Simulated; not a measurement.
Xe II, configuration [Kr] 4d10 5s2 5p5 (the NIST ground configuration). Calculated with a radial shooting solver on a logarithmic mesh with Libxc functionals: Dirac Kohn-Sham, BLYP, spin-unpolarised, spherical densities, finite nucleus; open shells fill j = l - 1/2 first; Fermi nuclear charge, rms radius 4.7859 fm.

Unscreened Slater integrals over Kohn-Sham orbitals (eV). Large and small components are both included.

integral          value
F0(5p3/2,5p3/2)  11.016
F2(5p3/2,5p3/2)  5.8886
F0(5p3/2,5p1/2)  11.257
G2(5p3/2,5p1/2)  5.9895
F0(5p3/2,5s1/2)  12.018
G1(5p3/2,5s1/2)  7.8037
F0(5p3/2,4d5/2)  13.902
F2(5p3/2,4d5/2)  3.7317
G1(5p3/2,4d5/2)  1.1055
G3(5p3/2,4d5/2)  1.0396
F0(5p1/2,5p1/2)  11.519
F0(5p1/2,5s1/2)  12.351
G1(5p1/2,5s1/2)  8.2929
F0(5p1/2,4d5/2)  14.465
G3(5p1/2,4d5/2)  1.1919
F0(5s1/2,5s1/2)  13.433
F0(5s1/2,4d5/2)  16.464
G2(5s1/2,4d5/2)  1.9732
F0(4d5/2,4d5/2)  27.865
F2(4d5/2,4d5/2)  14.118
F4(4d5/2,4d5/2)  9.3835

The calculation behind this needed 0.13 s of wall time on one thread (processor not recorded).
